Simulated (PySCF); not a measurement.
# `[PH2][SnH2][SiH3]`, H7PSiSn: coupling constants with relativity

Geometry:
| atom | x (Å) | y (Å) | z (Å) |
| --- | --- | --- | --- |
| Si1 | 1.765 | 0.740 | 0.068 |
| Sn2 | -0.193 | -0.886 | -0.280 |
| P3 | -2.328 | 0.467 | -0.374 |
| H4 | 3.063 | 0.000 | 0.121 |
| H5 | 1.816 | 1.729 | -1.051 |
| H6 | 1.581 | 1.478 | 1.354 |
| H7 | -0.244 | -2.057 | 0.977 |
| H8 | -0.045 | -1.705 | -1.781 |
| H9 | -3.154 | -0.654 | -0.049 |
| H10 | -2.212 | 0.867 | 0.995 |

[PySCF 2.14.0: indirect couplings; PBE0/pcJ-1 (dyall-v2z on Sn, pcJ-1 with s functions decontracted on Si, pcJ-1 with s functions decontracted on P), no solvent, Gaussian nuclear model, structure from PBE0-D3(BJ)/def2-SVP]

Non-relativistic values:
```tsv
coupling	atoms	J (Hz)
1J(119Sn,29Si)	Sn2 – Si1	436.7
1J(119Sn,31P)	Sn2 – P3	550.0
1J(119Sn,1H)	Sn2 – H7/H8	-1358.3
2J(119Sn,1H)	Sn2 – H4/H5/H6	-35.0
2J(119Sn,1H)	Sn2 – H9/H10	51.8
```

Q: What do two-component X2C with spin–orbit coupling give?

A: 
| coupling | atoms | with spin–orbit (Hz) |
| --- | --- | --- |
| 1J(119Sn,29Si) | Sn2 – Si1 | 484.9 |
| 1J(119Sn,31P) | Sn2 – P3 | 803.7 |
| 1J(119Sn,1H) | Sn2 – H7/H8 | -1683.8 |
| 2J(119Sn,1H) | Sn2 – H4/H5/H6 | -57.5 |
| 2J(119Sn,1H) | Sn2 – H9/H10 | 59.8 |

The largest listed coupling, 1J(119Sn,1H), ends at 1.24 times its non-relativistic value. Couplings to P, Si carry a basis uncertainty of about 7 % in this double-zeta set. Equivalent partners are averaged, as under fast rotation.

Of two timed runs behind this (inputs of 10 atoms), the shorter took 94 s of wall time and the longer 2.2 min, on one thread of Arm Neoverse V2. The hosts were shared, so the times are rough.
